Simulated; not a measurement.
The gradient vanishes at this geometry of ZnF2.

```xyz
3

Zn    -0.0002     0.0000     0.0000
F     -0.2861     1.2993    -1.1284
F      0.2864    -1.2992     1.1284
```
Charge 0, spin multiplicity 1.

Problem. A frequency calculation with PBE-D3(BJ)/def2-TZVP, restricted follows. What does it show?

Solution. Minimum. Vibrational wavenumbers (cm⁻¹): 163, 163, 578, 737. The finite-difference Hessian keeps the D3 coordination weights fixed.
